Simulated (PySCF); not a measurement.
## Correlation energy of Po⁺ (polonium, charge +1)

[Xe] 4f14 5d10 6s1 6p3 6d1, high-spin 6D determinant (an excited configuration). Calculation: PySCF 2.14, in aug-cc-pVTZ-PP with ECP60MDF; a scalar-relativistic core potential. Frozen: 5s2 5p6 5d10; 5 electrons correlated.

```csv
level,correlation energy (mhartree)
CCSD,-25.67
(T),-0.30
CCSD(T),-25.97
```

Diagnostics: T1 = 0.0029, D1 = 0.0051, largest double amplitude 0.025.

Spin-orbit coupling is strong in this species (close to jj coupling), so the high-spin LS determinant is a model state, not a physical level. The outer electron is Rydberg-like, and this basis confines it to a smaller radius and binds it less than a complete one would.

Cost of the coupled-cluster step: about 0.5 core-seconds, for 5 correlated electrons.

Iterations:

```
CC2 = 0
CCSD nocc = (np.int64(5), np.int64(0)), nmo = (46, 46)
frozen orbitals [[0, 1, 2, 3, 4, 5, 6, 7, 8], [0, 1, 2, 3, 4, 5, 6, 7, 8]]
max_cycle = 100
direct = 0
conv_tol = 1e-08
conv_tol_normt = 1e-06
diis_space = 8
diis_start_cycle = 0
Init t2, MP2 energy = -0.0196643058348416
Init E_corr(UCCSD) = -0.0196643058348481
cycle = 1  E_corr(UCCSD) = -0.0241149462900059  dE = -0.00445064046  norm(t1,t2) = 0.0267316
cycle = 2  E_corr(UCCSD) = -0.0252267740491327  dE = -0.00111182776  norm(t1,t2) = 0.00816392
cycle = 3  E_corr(UCCSD) = -0.0256823722591493  dE = -0.00045559821  norm(t1,t2) = 0.00283626
cycle = 4  E_corr(UCCSD) = -0.025669374983229  dE = 1.29972759e-05  norm(t1,t2) = 0.000368385
cycle = 5  E_corr(UCCSD) = -0.0256705434141706  dE = -1.16843094e-06  norm(t1,t2) = 4.9939e-05
cycle = 6  E_corr(UCCSD) = -0.0256704063079683  dE = 1.37106202e-07  norm(t1,t2) = 6.04902e-06
cycle = 7  E_corr(UCCSD) = -0.0256704684479808  dE = -6.21400125e-08  norm(t1,t2) = 8.86411e-07
cycle = 8  E_corr(UCCSD) = -0.0256704503000079  dE = 1.81479729e-08  norm(t1,t2) = 1.3655e-07
cycle = 9  E_corr(UCCSD) = -0.025670452540809  dE = -2.24080108e-09  norm(t1,t2) = 2.55392e-08
UCCSD converged
E(UCCSD) = -235.8248462647818  E_corr = -0.02567045254080895
UCCSD(T) correction = -0.000301175300162257
```

Spin-orbit coupling is strong in this species, so the high-spin LS determinant is a model state.
